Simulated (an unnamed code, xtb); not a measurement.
One start relaxed at several levels (xtb for GFN2-xTB, else the unnamed code in def2-TZVPD; the unnamed code runs restricted): [B(OH)4]−, start shape: trigonal monopyramidal.

```xyz
9

B     -0.0957    -0.1201    -0.2681
O      0.3843     0.8975     0.8031
H      0.5574     0.5193     1.6793
O     -0.1777     1.0228    -1.3171
H      0.0723     1.9002    -0.9878
O     -1.3323    -0.4598     0.6089
H     -1.9303    -1.1252     0.2341
O      1.2228    -0.9234    -0.0959
H      1.2991    -1.7111    -0.6566
```
Charge -1, spin multiplicity 1.

The start has about Cs symmetry, which a relaxation tends to keep; saddle points are then followed down their imaginary modes, and whether a run stops on one can hang on numerical noise. Bonds are judged by distance (1.2 times the sum of covalent radii, 1.32 for bridging hydrogen, 1.5 where pieces are held stiffly; atoms across a flat four-ring of two O, N, S or halogen bridges, and doubly bridged s-block atoms, are not joined).

```
level              first stationary point  lowering from it (kcal/mol)          final structure  point group   B–O bonds (Å)   O–H bonds (Å)  lowest mode (cm⁻¹)  rough cost (core-s, shared machine)
----------  -----------------------------  ---------------------------  -----------------------  -----------  --------------  --------------  ------------------  -----------------------------------
GFN2-xTB    first-order saddle, 155i cm⁻¹                          1.1  same bonds, tetrahedral           S4           1.486           0.955                 172                                    -
PBE-D3(BJ)  first-order saddle, 111i cm⁻¹                          0.1  same bonds, tetrahedral           C1  1.479 to 1.519  0.969 to 0.970                 103                                  500
```

PBE-D3(BJ): Another start of this set ends 1.35 kcal/mol lower at this level (tetrahedral; that end against this one: another conformation, H–O–B–O torsions 32/86° against 14/17/30/45/72/88°; S4).
